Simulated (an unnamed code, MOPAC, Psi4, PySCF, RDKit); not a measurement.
Noncovalent pair: NH3 (SMILES N) (first 4 atoms) with CHF3 (SMILES FC(F)F); geometry from B3LYP-D3(BJ)/def2-TZVP, rigid monomers moved along the line of their centres of mass till N1···H9 is 2.04 Å.
(charge 0, multiplicity 1):
```csv
atom,x (Å),y (Å),z (Å)
N,-0.0733,-0.1000,0.0294
H,0.7195,-0.6063,-0.3493
H,-0.9114,-0.5810,-0.2784
H,-0.0779,0.8174,-0.4029
F,1.2763,0.4657,3.5651
C,0.0532,0.0883,3.1492
F,-0.8365,0.9851,3.6134
F,-0.2265,-1.1015,3.7126
H,0.0125,0.0246,2.0598
```

```
level                                                     interaction energy (kcal/mol)  minus MP2/CBS(aug-cc-pVDZ, aug-cc-pVTZ) + ΔCCSD(T)/aug-cc-pVDZ  cost
--------------------------------------------------------  -----------------------------  --------------------------------------------------------------  ----
MMFF94                                                                             1.88                                                            5.45     -
PM3                                                                               -2.97                                                            0.61     -
HF/STO-3G (no counterpoise)                                                       -3.14                                                            0.44     -
B3LYP/3-21G (no counterpoise)                                                     -9.91                                                           -6.34     -
B3LYP/def2-TZVPPD                                                                 -2.86                                                            0.72    ×1
B3LYP-D4/def2-TZVPPD                                                              -3.90                                                           -0.33    ×1
PBE0/def2-TZVPPD                                                                  -3.58                                                           -0.01    ×1
PBE0-D3(BJ)/def2-TZVPPD                                                           -4.21                                                           -0.64    ×1
MP2/6-31G*                                                                        -3.24                                                            0.33     -
SCS-MP2/aug-cc-pVTZ                                                               -2.76                                                            0.82     -
CCSD/aug-cc-pVDZ                                                                  -2.59                                                            0.98     -
CCSD(T)/aug-cc-pVDZ                                                               -2.76                                                            0.82   ×20
MP2/CBS(aug-cc-pVDZ, aug-cc-pVTZ) + ΔCCSD(T)/aug-cc-pVDZ                          -3.58                                                            0.00   ×20
SAPT0/jun-cc-pV(D+d)Z                                                             -4.56                                                           -0.98     -
```

 The comparison column counts from a level with limits of its own.

The rows run from -9.91 (B3LYP/3-21G (no counterpoise)) to 1.88 kcal/mol (MMFF94). The dispersion term adds -1.04 in B3LYP-D4, -0.63 in PBE0-D3(BJ).

Monomers are frozen at their geometry in the pair; levels with a basis set take the counterpoise correction. Rows marked so take none.

Frozen-core correlation. CBS(a, b) extrapolates the correlation energy as X⁻³ and adds the Hartree–Fock energy of set b. Rows in 3-21G, 6-31G*, STO-3G carry no dispersion term and start afresh at each structure (6-31G* with six Cartesian d functions). MP2/6-31G* freezes PySCF's default core. The state that PM3 reach isn't checked.

Run with the unnamed code; MOPAC for PM3 (differences of heats of formation); Psi4 for SAPT; PySCF for 3-21G rows, 6-31G* rows, STO-3G rows, the dispersion terms; RDKit for the force fields. Each number belongs to the level named beside it.

Costs are rough ratios of core time to PBE/def2-TZVPPD (about 10 s over the structures, on one shared machine); a dash marks a level with no comparable run of its own.
